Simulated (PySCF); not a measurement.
# Correlation energy of Ge⁻ (germanium, charge -1)

[Ar] 3d10 4s2 4p3, high-spin 4S determinant. All numbers are calculated (PySCF 2.14, the spin-free X2C one-electron Hamiltonian (Gaussian nucleus), in aug-cc-pVTZ-DK). Frozen: [Ar] 3d10; 5 electrons correlated.

| level | correlation energy (mhartree) |
| --- | --- |
| CCSD | -80.92 |
| (T) | -3.64 |
| CCSD(T) | -84.56 |

Diagnostics: T1 = 0.0071, D1 = 0.0167, largest double amplitude 0.042.

Cost of the coupled-cluster step: about 2.1 core-seconds, for 5 correlated electrons.
